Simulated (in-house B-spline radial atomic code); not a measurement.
What moves the levels of the actinium ion Ac⁺ ([Rn] 7s2)? Computed with an all-electron radial atomic-structure program (B-spline basis): Dirac-Hartree-Fock, average of configuration, Fermi nucleus of rms radius 5.66974 fm.

Baseline run (computed): total energy -25762.0954 hartree, 1s1/2 at -3951.416 hartree, 7s1/2 at -10.698 eV with <r> = 4.11 bohr.

Scaling the speed of light c (a factor of 100 is close to the non-relativistic limit):

```json
{"c/c0": "0.9", "ΔE (hartree)": "-661.22", "7s1/2 level (eV)": "-11.0924", "7s1/2 <r> (bohr)": "3.978"}
{"c/c0": "0.98", "ΔE (hartree)": "-109.19", "7s1/2 level (eV)": "-10.7611", "7s1/2 <r> (bohr)": "4.088"}
{"c/c0": "1.02", "ΔE (hartree)": "100.37", "7s1/2 level (eV)": "-10.6417", "7s1/2 <r> (bohr)": "4.13"}
{"c/c0": "1.5", "ΔE (hartree)": "1251.4", "7s1/2 level (eV)": "-10.0424", "7s1/2 <r> (bohr)": "4.362"}
{"c/c0": "100", "ΔE (hartree)": "2041", "7s1/2 level (eV)": "-9.67867", "7s1/2 <r> (bohr)": "4.521"}
```

Changing the nucleus:

```csv
nucleus,ΔE (eV)
Gaussian nucleus of rms radius 5.66974 fm,-3.15
uniform spherical nucleus of rms radius 5.66974 fm,0.68
Gaussian nucleus of rms radius 0.01 fm,-342
Fermi nucleus of rms radius 5.5563 fm,-10.2
Fermi nucleus of rms radius 5.7831 fm,10.3
```

A larger nucleus binds the electrons less, roughly as the density at the nucleus times the change of the nuclear <r²>. At equal rms radius the shape enters only through higher moments. A radius of 0.01 fm is nearly a point.

(1) The nuclear charge is raised by 0.1. What does the Hellmann-Feynman theorem predict for the energy, and what is found?

Answers

(1) dE/dZ ≈ -Σ<1/r>, which is -741.187 at the start and -742.603 at the end; their mean times 0.1 is -74.19 hartree, and the two runs differ by -74.178 hartree.

Timing: 12 timed runs behind this took 1.1 to 3.5 s of wall time each (median 1.9 s), on one thread (processor not recorded).
